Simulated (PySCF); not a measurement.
One ligand changed at a time: L-Au-X. Isolated molecules, 0 K electronic values unless said otherwise. One relaxed conformer stands for each flexible species; it need not be the lowest. Multiplicities are imposed; where one is given, others were not computed.

B3LYP has the VWN-RPA correlation part, as in Gaussian. 

A: L = H2O, X = OH
B: L = H2O, X = CN ([Au(H2O)(CN)])
C: L = CNH, X = CH3 ([Au(CNH)(CH3)])
D: L = H2O, X = F
E: L = CO, X = OH ([Au(CO)(OH)])
F: L = CNH, X = OH

Rank these by mean distance from the central atom to its bonded neighbours (lowest first), as B3LYP-D3(BJ)/def2-TZVP // PBE-D3(BJ)/def2-SVP (PySCF) gives it.

E (1.911 Å), F (1.926 Å), C (2.017 Å), D (2.028 Å), B (2.055 Å), A (2.061 Å)
